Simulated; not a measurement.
Results at the PBE0-D4/def2-TZVP geometry: HOMO energy (PBE0/def2-TZVPP) -7.85 eV; HOMO–LUMO gap (ωB97M-V/def2-TZVPP) 10.55 eV; size of the dipole moment (B3LYP/def2-TZVPP) 1.52 D.

Question: Which molecule gave them?
A. `F[C@@H]1B[Si@H](Cl)C1`
B. `FC1([SiH3])CB1Cl`
C. `CC1NB1N`
D. `[CH3][Al]([NH2])[AlH2]`

Answer: A. The others give `CC1NB1N`: -6.67, 11.07, 1.88; `[CH3][Al]([NH2])[AlH2]`: -6.61, 7.96, 1.57; `FC1([SiH3])CB1Cl`: -7.39, 9.81, 1.47.

B3LYP here is the variant with VWN-RPA as its local correlation; programs differ in this.

Wall time of a run on species here: PBE0-D4/def2-TZVP vibrational analysis, 2.6 min. It ran on 2 threads of Arm Neoverse V2. Shared host; development build.
